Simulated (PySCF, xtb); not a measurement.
oxalic acid anion (C₂H₂O₄), SMILES O=C(O)C(=O)O (connectivity only; charge and spin as stated), charge -1, multiplicity 2. The values are those of a single conformer.

Harmonic wavenumbers (cm⁻¹) from xtb with GFN2-xTB at its own minimum, in rising order: 122, 207, 348, 393, 415, 510, 539, 554, 577, 779, 980, 1145, 1164, 1226, 1533, 1738, 3509, 3510.

Q: What does PySCF with TPSSh-D3(BJ)/def2-SVPD give at its own minimum? (Estimate from the structure and the level; the computed values follow.)

A: 135, 245, 374, 416, 434, 500, 550, 573, 600, 767, 993, 1179, 1253, 1322, 1550, 1762, 3762, 3762. Paired by order, the mean absolute difference is 54 cm⁻¹ and the zero-point energies are 27.5 and 28.8 kcal/mol.
